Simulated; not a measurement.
The numbers below are computed, except where a source is named.
Task: All-electron atom: Am31+ in [Kr] 4d10 4f14 5s2 5p2. Level of theory: non-relativistic Kohn-Sham, LB94 model potential, spin-polarised, spherical densities, point nucleus; open shells are filled with parallel spins first (spin-orbit coupling, left out, can overturn this in heavy ions); relativity is left out, which matters for an element this heavy (a radial shooting solver on a logarithmic mesh with Libxc functionals). Some entries of the table are withheld. Estimate them.

orbital  occ.  eigenvalue (Ry)  <1/r> (bohr^-1)  r(max) (bohr)
1s up       1        -7978.078            94.48        0.01057
1s down     1        -7978.076            94.48        0.01057
2s up       1        -1449.267            22.45        0.05708
2s down     1        -1449.241            22.45        0.05708
2p up       3        -1406.676            22.51        0.04415
2p down     3        -1406.630            22.51        0.04415
3s up       1        -418.0310            8.878         0.1538
3s down     1        -418.0004            8.877         0.1538
3p up       3        -396.9023            8.851         0.1440
3p down     3        -396.8673            8.850         0.1440
3d up       5        -357.3650            8.809         0.1119
3d down     5        -357.3367            8.809         0.1119
4s up       1        -153.7580            4.071         0.3331
4s down     1        -153.7515            4.068         0.3332
4p up       3        -143.8209            4.005         0.3292
4p down     3        -143.8162            4.002         0.3293
4d down     5        -125.2755            3.873         0.3155
4d up       5        -125.2750            3.876         0.3154
4f up       7        -99.57780            3.678         0.2632
4f down     7        -99.57621            3.676         0.2632
5s up       1        -76.96004            2.140         0.6444
5s down     1        -76.93143            2.151         0.6428
5p up       2              (1)            2.086         0.6546
5p down     0              (2)            2.098         0.6527
5d up       0        -64.65868            1.979         0.6738
5d down     0        -64.59309            1.991         0.6714
6s up       0        -47.04705            1.341          1.087
6s down     0        -46.89631            1.336          1.087

Result: 
(1) 5p up eigenvalue (Ry): -72.58540
(2) 5p down eigenvalue (Ry): -72.54248

Cost: the run behind this took 0.22 s on one thread (processor not recorded).
